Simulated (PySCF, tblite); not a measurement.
Isomers of CH8O2PSi3 (doublet state). Method: GFN2-xTB as coded in tblite; computed harmonic values from a numerical Hessian at the method's own geometry, unscaled. This tight-binding method is rough: wavenumbers can miss measured ones by several per cent, in bad cases by 10 to 20. Modes of hydrogen on silicon can be 10 to 20 % off. One conformer each. Open shells enter through the occupations alone, without spin polarisation, and single modes of such species can be off by tens of per cent.

Electronic energies: B3LYP/pcH-1 single points on the GFN2-xTB geometries (PySCF, gas phase).

```json
{"SMILES": "O=[C]O[SiH2]P([SiH3])[SiH3]", "electronic energy, lowest = 0 (kcal/mol)": "16.5"}
{"SMILES": "O=CO[SiH]P([SiH3])[SiH3]", "electronic energy, lowest = 0 (kcal/mol)": "0.8"}
{"SMILES": "O=CO[SiH2]P([SiH2])[SiH3]", "electronic energy, lowest = 0 (kcal/mol)": "0.0"}
```

Q: How do GFN2-xTB zero-point energies change the relative energies?

A: 
```csv
SMILES,ZPE (kcal/mol),of it from modes above 1550 cm⁻¹,electronic (kcal/mol),"with ZPE, lowest = 0 (kcal/mol)",lowest mode (cm⁻¹),rings
O=CO[SiH2]P([SiH2])[SiH3],50.8,29.2,0.0,0.0,40,0
O=CO[SiH]P([SiH3])[SiH3],51.1,29.0,0.8,1.1,33,0
O=[C]O[SiH2]P([SiH3])[SiH3],49.3,28.4,16.5,15.0,60,0
```

The zero-point energies span 1.8 kcal/mol, from `O=[C]O[SiH2]P([SiH3])[SiH3]` to `O=CO[SiH]P([SiH3])[SiH3]`. The order is unchanged.

Q: And how do the electronic energies of GFN2-xTB itself compare?

A: `O=CO[SiH2]P([SiH2])[SiH3]` 2.6; `O=CO[SiH]P([SiH3])[SiH3]` 0.0; `O=[C]O[SiH2]P([SiH3])[SiH3]` 13.4 kcal/mol, lowest = 0. Against the energies above, taken from the same isomer `O=CO[SiH2]P([SiH2])[SiH3]`, the largest difference is 5.7 kcal/mol.

Q: What do entropy and thermal enthalpy add at 298.15 K and 1 bar (rigid rotor, harmonic oscillator, one conformer each)?

A: 
```
                     SMILES  point group  symmetry number  S (cal/(mol K))  H − H(0) (kcal/mol)  ZPE + H − H(0) − TS (kcal/mol)
  O=CO[SiH2]P([SiH2])[SiH3]           C1                1            117.9                 8.73                            24.4
   O=CO[SiH]P([SiH3])[SiH3]           C1                1            113.4                 8.40                            25.7
O=[C]O[SiH2]P([SiH3])[SiH3]           C1                1            111.3                 8.40                            24.5
```

S holds R ln(2S + 1) for the spin.

Wall-clock times with 15 atoms in the input: PySCF (3 runs), 1.7 to 4.3 min each. They ran on one thread of various Arm Neoverse and Intel Xeon processors. The hosts were shared with other jobs.
